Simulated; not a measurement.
Isolated molecules relaxed with PBE0-D4/def2-TZVP; ΔE leaves out vibrations. CCSD(T)/CBS adds triple-zeta CCSD(T) − MP2 to the extrapolated MP2 energy (def2 sets, frozen cores). DFT in def2-TZVPP. B3LYP here is the variant with VWN-RPA as its local correlation; programs differ in this. One conformer a species, not always the lowest.

Reaction (formal exchange of groups at a C–N bond): `BN(C)C=C` + `[SiH3][SiH2]Cl` → `C=C[SiH2][SiH2]Cl` + `BNC`

```
             level  ΔE (kcal/mol)  difference from CCSD(T)/CBS
        r2SCAN0-D4           -5.6                          1.0
            B2PLYP           -6.2                          0.4
               PBE           -5.6                          1.0
             B3LYP           -6.3                          0.3
           r2SCANh           -5.5                          1.1
             BHLYP           -6.2                          0.4
RPA@PBE/def2-TZVPP           -5.8                          0.8
      MP2/def2-SVP           -4.1                          2.5
      HF/CBS(def2)           -7.0                         -0.4
    CCSD/CBS(def2)           -6.9                         -0.3
       CCSD(T)/CBS           -6.6                            0
```

Problem. What do rigid-rotor, harmonic-oscillator terms from PBE0-D4/def2-TZVP frequencies (298.15 K, 1 bar) make of the CCSD(T)/CBS value? (Best estimate.)

Solution. The program gave: ΔZPE = +1.0 kcal/mol, ΔH = -5.1 kcal/mol, ΔS = 19 J/(mol·K), ΔG = -6.5 kcal/mol. Modes under 50 cm⁻¹ make the entropy rough.

Largest T1 diagnostic among the species: 0.013.

In def2-TZVPP, CCSD(T) changes the Hartree–Fock value by +0.9 kcal/mol (the triples alone add +0.3 kcal/mol) and MP2 changes it by +1.1 kcal/mol. Leaving LDA and LC-ωPBE aside and taking each functional with its dispersion term where it has one, the values, not all of them listed here, spread over 1.5 kcal/mol, from ωB97M-V to revPBE-D4. LDA lies +3.9 kcal/mol from PBE without D4. At CCSD(T), def2-SVP lies +2.5 kcal/mol from the extrapolated value and def2-TZVPP +0.5 kcal/mol.

CCSD(T)/CBS has its own doubt, a few kJ/mol and more with outer-core shells, so smaller differences from it don't rank the levels.

Wall-clock times of runs on species here (8 to 13 atoms): LC-wPBE/def2-TZVPP single point, 0.85 s on 4 threads; PBE-D4/def2-TZVPP single point (4 runs), 0.9 to 3 s each on 2 to 4 threads; CCSD(T)/def2-SVP single point (4 runs), 0.6 to 5.5 s each on 2 to 4 threads; B97M-V/def2-TZVPP single point (4 runs), 2.5 to 13 s each on 2 to 4 threads; PBE0-D4/def2-TZVP relaxation (4 runs), 4.7 to 55 s each on 2 to 4 threads; PBE0-D4/def2-TZVP vibrational analysis (4 runs), 28 s to 3.5 min each on 2 to 4 threads. They ran on various Arm Neoverse and Intel Xeon processors (where recorded). Some hosts were shared with other jobs. The program was a development build.
